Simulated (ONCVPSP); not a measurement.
# LDA (Perdew-Wang 92) ONCV dataset for radon (Rn), scalar-relativistic all-electron reference.

Input for ONCVPSP 4.0.1:

```
# ATOM AND REFERENCE CONFIGURATION
# atsym  z   nc   nv     iexc    psfile
  Rn 86.00   13    2  -001012      upf
#
#   n    l    f
    1    0    2.00
    2    0    2.00
    2    1    6.00
    3    0    2.00
    3    1    6.00
    3    2   10.00
    4    0    2.00
    4    1    6.00
    4    2   10.00
    4    3   14.00
    5    0    2.00
    5    1    6.00
    5    2   10.00
    6    0    2.00
    6    1    6.00
#
# PSEUDOPOTENTIAL AND OPTIMIZATION
# lmax
    1
#
#   l,   rc,      ep,       ncon, nbas, qcut
    0    1.60    0.00    3    7    3.30
    1    2.15    0.00    3    6    4.40
#
# LOCAL POTENTIAL
# lloc, lpopt,  rc(5),   dvloc0
    4    4    1.55    0.00
#
# VANDERBILT-KLEINMAN-BYLANDER PROJECTORs
# l, nproj, debl
    0    2    0.50
    1    2    0.90
#
# MODEL CORE CHARGE
# icmod, fcfact, rcfact
    3    2.00    1.35
#
# LOG DERIVATIVE ANALYSIS
# epsh1, epsh2, depsh
   -2.00    5.00    0.02
#
# OUTPUT GRID
# rlmax, drl
    6.00    0.01
#
# TEST CONFIGURATIONS
# ncnf
    4
# nvcnf
#   n    l    f
    2
    6    0    2.00
    6    1    5.00
#
    2
    6    0    2.00
    6    1    4.00
#
    2
    6    0    2.00
    6    1    3.00
#
    2
    6    0    2.00
    6    1    2.00
#
```

Command:

```bash
oncvpsp.x < Rn.dat > Rn.out
```

The program printed (shortened: citation, most of the input echo, consistency checks and plot data are left out):

```
ONCVPSP  (Optimized Norm-Conservinng Vanderbilt PSeudopotential)
scalar-relativistic version 4.0.1

#   n    l    f        energy (Ha)
    1    0    2.00    -3.6226501E+03
    2    0    2.00    -6.5971476E+02
    2    1    6.00    -5.5938863E+02
    3    0    2.00    -1.6178225E+02
    3    1    6.00    -1.3343018E+02
    3    2   10.00    -1.0628577E+02
    4    0    2.00    -3.8538598E+01
    4    1    6.00    -2.9257838E+01
    4    2   10.00    -1.9078547E+01
    4    3   14.00    -7.9755873E+00
    5    0    2.00    -7.4176675E+00
    5    1    6.00    -4.6986879E+00
    5    2   10.00    -1.7049992E+00
    6    0    2.00    -8.1482693E-01
    6    1    6.00    -2.8999240E-01

Reference configufation results
  iterations    23
  all-electron total energy (Ha)   -2.35443636D+04

Begin loop to  construct optimized pseudo wave functions
and semi-local pseudopoentials for all angular momenta

WARNING wellstate: negative energy specified for n= 7 l=  0
WARNING scattering state with energy  0.25000000
WARNING will be used for the first projector

   Wellstate for l =  0  n =  7
     eigenvalue =   0.2500
     asymptotic potential =   0.7500
     half-point radius =  4.8839

Calculating optimized projector #   1

 for l=   0

    Fraction of norm inside rc  0.351962
    Optimizing pswf for qcut=   3.29 a_B^-1,  ecut=   5.43 Ha
    Residual kinetic energy error=  2.34D-02 Ha

    Energy error per electron        Cutoff
         Ha          eV             Ha
         0.01000     0.27211        7.74
         0.00100     0.02721       43.35
         0.00010     0.00272       67.09

Calculating optimized projector #   2

 for l=   0

    Fraction of norm inside rc  0.085352
    Optimizing pswf for qcut=   3.29 a_B^-1,  ecut=   5.43 Ha
    Residual kinetic energy error=  1.32D-02 Ha

    Energy error per electron        Cutoff
         Ha          eV             Ha
         0.01000     0.27211        5.82
         0.00100     0.02721       29.88
         0.00010     0.00272       76.82

   Wellstate for l =  1  n =  7
     eigenvalue =   0.6100
     asymptotic potential =   1.1100
     half-point radius =  4.4720

Calculating optimized projector #   1

 for l=   1

    Fraction of norm inside rc  0.406424
    Optimizing pswf for qcut=   4.40 a_B^-1,  ecut=   9.69 Ha
    Residual kinetic energy error=  1.18D-04 Ha

    Energy error per electron        Cutoff
         Ha          eV             Ha
         0.01000     0.27211        4.94
         0.00100     0.02721        7.74
         0.00010     0.00272       10.00
         0.00001     0.00027       25.59

Calculating optimized projector #   2

 for l=   1

    Fraction of norm inside rc  0.188921
    Optimizing pswf for qcut=   4.40 a_B^-1,  ecut=   9.69 Ha
    Residual kinetic energy error=  2.01D-04 Ha

    Energy error per electron        Cutoff
         Ha          eV             Ha
         0.01000     0.27211        5.41
         0.00100     0.02721        8.24
         0.00010     0.00272       11.76
         0.00001     0.00027       33.64

Construct Vanderbilt / Kleinmman-Bylander projectors

B matrix Hermiticity error, ll=   0
   1   2    1.0261E-04

  Orthonormal projector coefficients  1.1022E+01  2.9072E+00

B matrix Hermiticity error, ll=   1
   1   2    7.5641E-05

  Orthonormal projector coefficients  4.8974E+00  5.5688E-01

Model core correction analysis
  based on d2Exc/dn_idn_j

d2excae - all-electron derivatives

   -1.924916D-02   -1.481192D-02
   -1.481187D-02   -1.674456D-02

d2excps - pseudofunction derivatives with no core correction

   -3.345647D-02   -2.126478D-02
   -2.126628D-02   -1.995592D-02

rms 2nd derivative error    8.594464E-03

rmatch, rhocmatch    1.5924    1.5344

Teter function model core charge with specified parameters

d2excps - pseudofunction derivatives with core correction

   -2.627339D-02   -1.813800D-02
   -1.813834D-02   -1.833953D-02

rms 2nd derivative error    4.301506E-03

Pseudoatom total energy  -15.165125

Diagnostic tests using Vanderbilt-Kleinman-Bylander pseudopotentials
  1 or more projectors used as specified by nproj input data

   l    rcore       rmatch      e in        delta e   norm test  slope test

   0   1.6019287   1.6505667  -0.8148269   0.0000795   1.0000454   1.0067374
   0   1.6019287   1.6505667   0.2500000   0.0005674   1.0001733   1.0001733

   1   2.1604400   2.2260357  -0.2899924   0.0000148   1.0000508   1.0002906
   1   2.1604400   2.2260357   0.6100076   0.0000465   1.0002049   1.0002049

 Testing for bound ghosts
   n   l    E NL Schr. Eq   E Basis Diag.   E Cutoff

   1   0       -0.814747       -0.812491     72.64

   2   1       -0.289978       -0.287888     32.83

 Testing for highly-localized positive-energy ghosts
       l    <radius>/rc     E Basis Diag.   E Cutoff

       0        0.657288        1.667080     72.64  WARNING - GHOST(+)

Test configuration 0

   n   l     f        eae           eps        diff
   1   0  2.0000-3622.65012447
   2   0  2.0000 -659.71476479
   2   1  6.0000 -559.38863069
   3   0  2.0000 -161.78225049
   3   1  6.0000 -133.43017699
   3   2 10.0000 -106.28577408
   4   0  2.0000  -38.53859774
   4   1  6.0000  -29.25783843
   4   2 10.0000  -19.07854715
   4   3 14.0000   -7.97558730
   5   0  2.0000   -7.41766749
   5   1  6.0000   -4.69868789
   5   2 10.0000   -1.70499924
   6   0  2.0000   -0.81482693   -0.81474742    7.95D-05
   6   1  6.0000   -0.28999240   -0.28997758    1.48D-05

    Total energies and differences
      AE_ref= -2.35443636D+04  AE_tst= -2.35443636D+04  dif=  0.00D+00
      PS_ref= -1.51651254D+01  PS_tst= -1.51651254D+01  dif=  8.88D-15
      PSP excitation error= -8.88D-15

Test configuration 1

   n   l     f        eae           eps        diff
   1   0  2.0000-3623.00022827
   2   0  2.0000 -660.06372997
   2   1  6.0000 -559.73769228
   3   0  2.0000 -162.13073945
   3   1  6.0000 -133.77867111
   3   2 10.0000 -106.63425211
   4   0  2.0000  -38.88669634
   4   1  6.0000  -29.60588604
   4   2 10.0000  -19.42653418
   4   3 14.0000   -8.32351747
   5   0  2.0000   -7.76442289
   5   1  6.0000   -5.04500046
   5   2 10.0000   -2.04964301
   6   0  2.0000   -1.14265399   -1.14293151   -2.78D-04
   6   1  5.0000   -0.59361620   -0.59372536   -1.09D-04

    Total energies and differences
      AE_ref= -2.35443636D+04  AE_tst= -2.35439248D+04  dif=  4.39D-01
      PS_ref= -1.51651254D+01  PS_tst= -1.47260550D+01  dif=  4.39D-01
      PSP excitation error= -2.59D-04

Test configuration 2

   n   l     f        eae           eps        diff
   1   0  2.0000-3623.39391703
   2   0  2.0000 -660.45542036
   2   1  6.0000 -560.12954575
   3   0  2.0000 -162.52154256
   3   1  6.0000 -134.16948067
   3   2 10.0000 -107.02504432
   4   0  2.0000  -39.27674279
   4   1  6.0000  -29.99583220
   4   2 10.0000  -19.81636665
   4   3 14.0000   -8.71324288
   5   0  2.0000   -8.15189513
   5   1  6.0000   -5.43161274
   5   2 10.0000   -2.43333704
   6   0  2.0000   -1.50217068   -1.50310198   -9.31D-04
   6   1  4.0000   -0.92642328   -0.92684548   -4.22D-04

    Total energies and differences
      AE_ref= -2.35443636D+04  AE_tst= -2.35431673D+04  dif=  1.20D+00
      PS_ref= -1.51651254D+01  PS_tst= -1.39679318D+01  dif=  1.20D+00
      PSP excitation error= -9.05D-04

Test configuration 3

   n   l     f        eae           eps        diff
   1   0  2.0000-3623.82467790
   2   0  2.0000 -660.88324554
   2   1  6.0000 -560.55760623
   3   0  2.0000 -162.94801420
   3   1  6.0000 -134.59595963
   3   2 10.0000 -107.45150779
   4   0  2.0000  -39.70203671
   4   1  6.0000  -30.42096912
   4   2 10.0000  -20.24133005
   4   3 14.0000   -9.13804262
   5   0  2.0000   -8.57321482
   5   1  6.0000   -5.85159327
   5   2 10.0000   -2.84904351
   6   0  2.0000   -1.88674635   -1.88859827   -1.85D-03
   6   1  3.0000   -1.28254963   -1.28347915   -9.30D-04

    Total energies and differences
      AE_ref= -2.35443636D+04  AE_tst= -2.35420651D+04  dif=  2.30D+00
      PS_ref= -1.51651254D+01  PS_tst= -1.28645442D+01  dif=  2.30D+00
      PSP excitation error= -2.15D-03

Test configuration 4

   n   l     f        eae           eps        diff
   1   0  2.0000-3624.28845266
   2   0  2.0000 -661.34308464
   2   1  6.0000 -561.01775749
   3   0  2.0000 -163.40598599
   3   1  6.0000 -135.05393921
   3   2 10.0000 -107.90947669
   4   0  2.0000  -40.15836280
   4   1  6.0000  -30.87707534
   4   2 10.0000  -20.69719752
   4   3 14.0000   -9.59368481
   5   0  2.0000   -9.02403035
   5   1  6.0000   -6.30053845
   5   2 10.0000   -3.29227943
   6   0  2.0000   -2.29209558   -2.29502436   -2.93D-03
   6   1  2.0000   -1.65799023   -1.65956570   -1.58D-03

    Total energies and differences
      AE_ref= -2.35443636D+04  AE_tst= -2.35405971D+04  dif=  3.77D+00
      PS_ref= -1.51651254D+01  PS_tst= -1.13944950D+01  dif=  3.77D+00
      PSP excitation error= -4.17D-03
```

The run took about 2.9 s on one core of a shared server CPU.
